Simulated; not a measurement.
The arsenic ion As12+, configuration [Ar] 3d2 4s1 (not the ground configuration).

Method: Dirac Kohn-Sham, BLYP, spin-unpolarised, spherical densities, point nucleus; open shells fill j = l - 1/2 first; computed with a radial shooting solver on a logarithmic mesh with Libxc functionals.

Energy parts (hartree):
part                       energy
total                 -2192.89011
kinetic                2245.14917
electron-nucleus      -5007.07885
Hartree                 640.71555
exchange-correlation    -71.67598

Orbitals (lengths in bohr, moments of r in powers of bohr):
[
 {"orbital": "1s1/2", "occ.": "2", "eigenvalue (hartree)": "-444.5085", "<r^2>": "0.002788", "<r>": "0.04551", "<r^4>": "0.00002001"},
 {"orbital": "2s1/2", "occ.": "2", "eigenvalue (hartree)": "-68.70715", "<r^2>": "0.04807", "<r>": "0.2019", "<r^4>": "0.003985"},
 {"orbital": "2p1/2", "occ.": "2", "eigenvalue (hartree)": "-62.91260", "<r^2>": "0.03718", "<r>": "0.1741", "<r^4>": "0.002773"},
 {"orbital": "2p3/2", "occ.": "4", "eigenvalue (hartree)": "-61.56552", "<r^2>": "0.03862", "<r>": "0.1778", "<r^4>": "0.002968"},
 {"orbital": "3s1/2", "occ.": "2", "eigenvalue (hartree)": "-19.01548", "<r^2>": "0.3408", "<r>": "0.5466", "<r^4>": "0.1754"},
 {"orbital": "3p1/2", "occ.": "2", "eigenvalue (hartree)": "-17.05219", "<r^2>": "0.3376", "<r>": "0.5401", "<r^4>": "0.1797"},
 {"orbital": "3p3/2", "occ.": "4", "eigenvalue (hartree)": "-16.81031", "<r^2>": "0.3463", "<r>": "0.5472", "<r^4>": "0.1886"},
 {"orbital": "3d3/2", "occ.": "2", "eigenvalue (hartree)": "-13.59279", "<r^2>": "0.3092", "<r>": "0.5121", "<r^4>": "0.1709"},
 {"orbital": "3d5/2", "occ.": "0", "eigenvalue (hartree)": "-13.54821", "<r^2>": "0.3115", "<r>": "0.5142", "<r^4>": "0.1732"},
 {"orbital": "4s1/2", "occ.": "1", "eigenvalue (hartree)": "-8.16683", "<r^2>": "1.531", "<r>": "1.168", "<r^4>": "3.269"},
 {"orbital": "4p1/2", "occ.": "0", "eigenvalue (hartree)": "-7.46717", "<r^2>": "1.632", "<r>": "1.203", "<r^4>": "3.768"},
 {"orbital": "4p3/2", "occ.": "0", "eigenvalue (hartree)": "-7.40138", "<r^2>": "1.661", "<r>": "1.214", "<r^4>": "3.900"},
 {"orbital": "5s1/2", "occ.": "0", "eigenvalue (hartree)": "-4.59148", "<r^2>": "4.611", "<r>": "2.033", "<r^4>": "28.38"}
]

The highest occupied level is 4s1/2 at -222.23 eV. The configuration is held as typed, so some empty levels lie below it. Summed over all electrons, <r^2> = 5.222 bohr^2, which gives a Langevin (diamagnetic) susceptibility term of -4.14 x 10^-6 cm^3/mol.

Run time: the calculation behind this took 0.08 s of wall time on one thread of Arm Neoverse V2. The host was shared with other jobs, which can slow a run.
